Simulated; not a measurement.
Mulliken charges of C$_{2}$H$_{4}$NSn (`[CH3][SnH][C]#N`) radical from PBE/def2-TZVPP (PBE0-D4/def2-TZVP geometry).

| atom | x (Å) | y (Å) | z (Å) | charge (e) |
| --- | --- | --- | --- | --- |
| C1 | -0.725 | 1.045 | -0.407 | -0.542 |
| Sn2 | 0.051 | -0.304 | 1.071 | 0.598 |
| C3 | 1.701 | -1.263 | 0.131 | -0.401 |
| N4 | 2.643 | -1.731 | -0.343 | 0.017 |
| H5 | 0.045 | 1.765 | -0.679 | 0.141 |
| H6 | -1.597 | 1.564 | -0.012 | 0.133 |
| H7 | -1.006 | 0.457 | -1.282 | 0.146 |
| H8 | -1.020 | -1.589 | 1.466 | -0.094 |

**Question.** By hand: the dipole of these point charges (1 e Å = 4.8032 D).

**Answer.** Σ q r = (-0.471, 0.402, 0.380) e Å, of length 0.727 e Å = 3.49 D.

**Question.** How does the dipole of the full density compare? (Best estimate.)

**Answer.** Computed: (-0.763, 0.545, 0.248) e Å, 4.66 D; the point charges give 0.75 times that, at 17° from its direction.

Point charges leave out the atoms' own dipoles, such as those of lone pairs, and Mulliken's split depends on the basis, so the two needn't agree.

Wall times of runs on this molecule (8 atoms): PBE0-D4/def2-TZVPP single point, 2.7 s; PBE0-D4/def2-TZVP relaxation, 18 s; PBE0-D4/def2-TZVP vibrational analysis, 76 s. They ran on 4 threads of Intel Xeon at 2.8 GHz. The hosts were shared with other jobs. The program was a development build.
